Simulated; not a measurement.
Consider the substitution at a C–Si bond: `NBC[SiH2]Cl` + NH₃ → `NBCN` + `[SiH3]Cl`.

Calculated with an electronic-structure code (gas phase, PBE0-D4/def2-TZVP geometries, no zero-point term in ΔE). CCSD(T)/CBS adds triple-zeta CCSD(T) − MP2 to the extrapolated MP2 energy (def2 sets, frozen cores). This one scheme is used for every species. DFT in def2-TZVPP. One conformer a species, not always the lowest.

| species | B2PLYP energy (Eh) |
| --- | --- |
| `NBC[SiH2]Cl` | -871.43385 |
| NH₃ | -56.53655 |
| `NBCN` | -176.62530 |
| `[SiH3]Cl` | -751.30349 |

Question: Work out ΔE.

Answer: ΔE = (-176.62530) + (-751.30349) − (-871.43385) − (-56.53655) = 0.04161 Eh = +109.2 kJ/mol. CCSD(T)/CBS gives +116.7 kJ/mol.

Largest T1 diagnostic among the species: 0.011.

The D4 term adds +9.5 kJ/mol with B3LYP and +5.5 kJ/mol with PBE0; it sums over pairs of atoms, weighted by their polarisabilities, and B3LYP, whose exchange is more repulsive, gets the larger term. In def2-TZVPP, CCSD(T) changes the Hartree–Fock value by +18.0 kJ/mol (the triples alone add +2.9 kJ/mol) and MP2 changes it by +25.6 kJ/mol.

B3LYP here is the variant with VWN-RPA as its local correlation; programs differ in this.

Wall times of runs on species here (4 to 12 atoms): PBE0-D4/def2-TZVPP single point (4 runs), 0.46 to 3.5 s each; CCSD(T)/def2-TZVPP single point (4 runs), 1.6 s to 2.9 min each. They ran on 2 to 4 threads of various AMD EPYC, Arm Neoverse and Intel Xeon processors (where recorded). Some hosts were shared, so the times are rough. The program was a development build.
